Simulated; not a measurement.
Neutral oganesson inside a hard spherical wall (all orbitals vanish at R), configuration held at [Rn] 5f14 6d10 7s2 7p6 and not refilled when levels cross. All-electron calculation, scalar-relativistic Kohn-Sham, LDA (Slater exchange, Perdew-Wang correlation), spin-polarised, spherical densities, finite nucleus; Fermi nuclear charge, rms radius 6.14 fm (estimated from 0.836 A^(1/3) + 0.57 fm). Program: a radial shooting solver on a logarithmic mesh with Libxc functionals. Eigenvalues in eV for spin up, with the zero of energy where the potential of the charges vanishes at infinity; a dash marks a level that is unbound or too diffuse for the functional's potential to be trusted. A positive occupied level is held by the wall or, in an anion where self-interaction has pushed it up, behind a barrier. The pressure on the wall is -dE/dV.

| R (bohr) | E (hartree) | kinetic (hartree) | e(6p) | e(6d) | e(7s) | e(7p) | e(7d, empty) | e(6f, empty) | pressure (GPa) |
|---|---|---|---|---|---|---|---|---|---|
| free | -54131.1808 | 75493.874 | -112.25 | -36.277 | -28.026 | -7.312 | - | - | 0 |
| 10 | -54131.1807 | 75493.876 | -112.24 | -36.267 | -28.017 | -7.304 | 1.657 | 4.602 | 0.00424 |
| 8 | -54131.1785 | 75493.898 | -112.13 | -36.161 | -27.918 | -7.216 | 2.521 | 6.243 | 0.121 |
| 7 | -54131.1711 | 75493.961 | -111.87 | -35.910 | -27.687 | -7.005 | 3.476 | 7.467 | 0.661 |
| 6 | -54131.1402 | 75494.183 | -111.14 | -35.195 | -27.038 | -6.381 | 5.363 | 9.287 | 3.77 |
| 5 | -54131.0090 | 75494.969 | -109.16 | -33.307 | -25.361 | -4.578 | 9.550 | 12.507 | 23.4 |
| 4 | -54130.4131 | 75498.032 | -104.10 | -28.570 | -21.156 | 0.876 | 20.284 | 19.382 | 174 |
| 3 | -54127.0650 | 75513.621 | -89.640 | -15.373 | -7.834 | 21.222 | 54.831 | 38.082 | 1970 |
| 2 | -54097.0530 | 75634.224 | -35.084 | 41.942 | 71.908 | 140.91 | 217.91 | 118.74 | 48600 |

Time and hardware: 9 timed runs behind this took 0.43 to 0.48 s of wall time each (median 0.44 s), on one thread (processor not recorded).
